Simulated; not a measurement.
The numbers below are computed, except where a source is named.
The polonium ion Po4+, 80 electrons, occupied as [Hg].

Code: a radial shooting solver on a logarithmic mesh with Libxc functionals. Model: Dirac Kohn-Sham, PW91, spin-unpolarised, spherical densities, point nucleus.

Energy parts (eV):
total: -605358.68
kinetic: 711577.23
electron-nucleus: -1534527.94
Hartree: 228691.93
exchange-correlation: -11099.90

Orbitals (lengths in bohr, moments of r in powers of bohr; r(max) is where P^2 peaks; r(90%) holds 90 % of the orbital's charge):
orbital  occ.  eigenvalue (eV)  r(90%)    r(max)       <r^4>   <1/r>
1s1/2       2        -93163.08  0.0285  0.009468   3.130e-07   105.4
2s1/2       2        -16832.10   0.102   0.05545  0.00004440   26.16
2p1/2       2        -16179.00  0.0887   0.04040  0.00002604   26.09
2p3/2       4        -13721.31   0.101   0.04835  0.00004325   20.52
3s1/2       2        -4115.588   0.248    0.1561    0.001597   9.581
3p1/2       2        -3820.650   0.239    0.1452    0.001378   9.485
3p3/2       4        -3268.461   0.263    0.1612    0.001999   8.026
3d3/2       4        -2787.755   0.237    0.1249    0.001301   7.927
3d5/2       6        -2671.194   0.243    0.1293    0.001452   7.608
4s1/2       2        -988.5288   0.530    0.3500     0.03440   4.078
4p1/2       2        -859.7810   0.538    0.3472     0.03603   3.966
4p3/2       4        -722.7540   0.587    0.3793     0.05123   3.462
4d3/2       4        -514.0176   0.607    0.3696     0.05785   3.269
4d5/2       6        -488.4581   0.623    0.3793     0.06412   3.158
4f5/2       6        -216.9802   0.672    0.3324     0.08898   2.837
4f7/2       8        -210.9985   0.681    0.3368     0.09400   2.794
5s1/2       2        -212.2305    1.15    0.7537      0.7682   1.721
5p1/2       2        -166.8966    1.23    0.7865       1.006   1.601
5p3/2       4        -139.6515    1.36    0.8617       1.482   1.417
5d3/2       4         -75.6045    1.69    0.9797       3.472   1.156
5d5/2       6         -72.0756    1.74     1.008       3.936   1.116
6s1/2       2         -53.9340    2.68     1.721       22.29  0.6899
6p1/2       0         -42.4664    3.05     1.921       36.95  0.6044
6p3/2       0         -38.3715    3.32     2.110       51.92  0.5472
7s1/2       0         -23.4274    5.16     3.632       317.5  0.3503

The highest occupied level is 6s1/2 at -53.934 eV. Summed over all electrons, <r^2> = 37.41 bohr^2, which gives a Langevin (diamagnetic) susceptibility term of -29.6 x 10^-6 cm^3/mol. The density falls to 0.001 e/bohr^3 at r = 3.28 bohr. For comparison, the ionisation energy in NIST's Atomic Spectra Database is 57 eV (theoretical). In exact Kohn-Sham theory the highest level is minus the ionisation energy, but local and semilocal functionals leave it too shallow, through self-interaction and a potential that decays too fast; potentials with the right tail come closer.

Cost: the run behind this took 0.21 s of wall time on one thread (processor not recorded).
